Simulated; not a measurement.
```yaml
crystal:
  periodic: [false, false, false]
  atoms:
    - {symbol: C, position_ang: [-1.856777, -0.154467, -0.011715]}
    - {symbol: N, position_ang: [-0.244200, -0.062989, -0.257995]}
    - {symbol: C, position_ang: [0.615859, -1.050488, -0.365353]}
    - {symbol: Si, position_ang: [0.931909, 0.583092, 0.882516]}
    - {symbol: O, position_ang: [2.123696, 1.754827, 0.421255]}
    - {symbol: H, position_ang: [-2.075893, -0.714165, 0.539707]}
    - {symbol: H, position_ang: [-2.136043, -0.066882, -1.270961]}
    - {symbol: H, position_ang: [-1.915815, 0.931276, 0.239992]}
    - {symbol: H, position_ang: [0.897469, -1.173999, -1.525837]}
    - {symbol: H, position_ang: [0.365966, -1.830345, -0.018296]}
    - {symbol: H, position_ang: [1.387736, -0.021813, 2.154217]}
    - {symbol: H, position_ang: [2.122412, 1.889042, -0.494801]}
basis:
  gaussian: {orbitals: x2c-TZVPPall}
hamiltonian: {xc: {name: r2SCANh}, dispersion: d4}
relax: {f_tol: 0.0001, max_steps: 1}
```

```sh
$ dft run in.yaml --threads 4 --pin off --events-out ev --progress --plain --max-ram 10444MiB
```

Shortened log:

```
Functional definition: r2SCANh
1381 factors; their error is unknown
mean field evaluation 1: about -13596.3508 eV, gradient 9.2e1 eV
mean field evaluation 2: about -13537.6800 eV, gradient 1.7e2 eV
mean field evaluation 4: about -13613.5016 eV, gradient 2.4e1 eV
mean field evaluation 8: about -13614.6166 eV, gradient 2.5e-1 eV
mean field evaluation 16: about -13614.6069 eV, gradient 1.1e-2 eV
mean field -13614.60691765 eV, -500.3275759118 hartree, gradient 6.3e-5 eV, S^2 0.000000; 0 other end points of the search recorded, 0 dependent functions left out
reference -13614.60692930 eV, -500.3275763397 hartree; 24, 24 occupied and 240, 240 virtual orbitals, 1381 factors
relax step   1: F+E_penalty+E_count = -13614.67062011 eV  Δ(F+E_penalty+E_count) = +0.000e0 eV  max|allowed force component| = 1.945e1 eV/Å  Δτ_max = 0.0000 Å  (32 SCF iters, accepted)
Error: geometry relaxation did not converge after 1 steps: max|allowed force component| = 1.94e1 eV/Å (threshold 1.0e-4). Raise `relax.max_steps` over both its present limit and 1, loosen `relax.f_tol`, or start from a geometry closer to equilibrium. Where this run's directory can be resumed (`checkpoint.write`), a resume goes on for up to `relax.max_steps` more
```

Problem. What is wrong with this run?

Solution. The relaxation is allowed too few steps for its threshold. No converged result was reached.

The run that failed lasted 3.2 s of wall time on 4 threads of Intel Xeon 6985P-C. The host was shared, and the program was a development build.
